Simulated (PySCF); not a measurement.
PySCF was given this input:
```python
from pyscf import gto, scf

mol = gto.Mole()
mol.atom = '''
    Cl   -0.00000000   -0.00000000   -2.11796384
    I     0.00000000    0.00000000    0.67934689
'''
mol.basis = '6-311g**'
mol.spin = 2
mol.verbose = 4
mol.build()

mf = scf.UHF(mol)
mf.kernel()
mf.analyze()
```

Task: What is the computed HOMO energy (HF/6-311G** in PySCF)?

Result: -10.71 eV

Task: Give the nuclear repulsion energy at the level HF/6-311G**.

Result: 170.4454 Eh

The HOMO energy (spin up) belongs to triplet ICl, an excited state at a stretched bond; the molecule's ground state is a singlet. The nuclear repulsion depends on the geometry alone, not on the method, basis or spin state.
